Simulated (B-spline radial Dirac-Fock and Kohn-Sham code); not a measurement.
# The K-LL Auger spectrum of No¹³⁺

System: nobelium as No¹³⁺ in the configuration [Xe] 4f14 5d10 5f7 6s2 6p2.

Input of the calculation (task.json; shells as n, l, electrons):

```json
{"items": [{
  "Z": 102,
  "q": 13,
  "cfg": [[1, 0, 2], [2, 0, 2], [2, 1, 6], [3, 0, 2], [3, 1, 6], [3, 2, 10], [4, 0, 2], [4, 1, 6], [4, 2, 10], [4, 3, 14], [5, 0, 2], [5, 1, 6], [5, 2, 10], [5, 3, 7], [6, 0, 2], [6, 1, 2]],
  "A": 259,
  "rrms": 5.8989,
  "do": ["binding", "quiet", "double"]
}]}
```

Run with: `python xray_run.py task.json out`

Level of theory: Dirac-Fock ΔSCF + Breit + QED; a radial B-spline solver. The two-hole levels come from diagonalising the Coulomb interaction among the jj configurations; intensities are independent-particle Coulomb rates. Kinetic energies are from the vacuum level. Correlation and solid-state effects are left out. Open outer shells are spectators and are not coupled to the holes. The rates lack the Breit term, which in heavy atoms raises K-L1L1 and K-L1L2. Labels follow the leading weight; the literature often keeps the label of the LS limit.

```
kinetic energy (eV)  J  leading jj holes (weight)  leading LS term (weight)  intensity (%)
            90060.0  0                L1L1 (1.00)                ¹S0 (1.00)           18.5
            91033.1  1                L1L2 (1.00)                ³P1 (0.65)           27.8
            91094.8  0                L1L2 (1.00)                ³P0 (1.00)            5.7
            91878.9  0                L2L2 (1.00)                ³P0 (0.66)            2.2
            97436.7  1                L1L3 (1.00)                ¹P1 (0.65)            9.2
            97563.5  2                L1L3 (1.00)                ³P2 (1.00)            3.2
            98403.8  2                L2L3 (1.00)                ¹D2 (0.67)           26.1
            98438.9  1                L2L3 (1.00)                ³P1 (1.00)            0.3
           104800.2  0                L3L3 (1.00)                ¹S0 (0.66)            0.5
           104874.6  2                L3L3 (1.00)                ³P2 (0.67)            6.5
```

The strongest line, by its leading LS label ³P1, lies at 91033.1 eV. The mean weight of the leading component is 1.00 in jj and 0.80 in LS coupling, so jj labels describe these levels better.
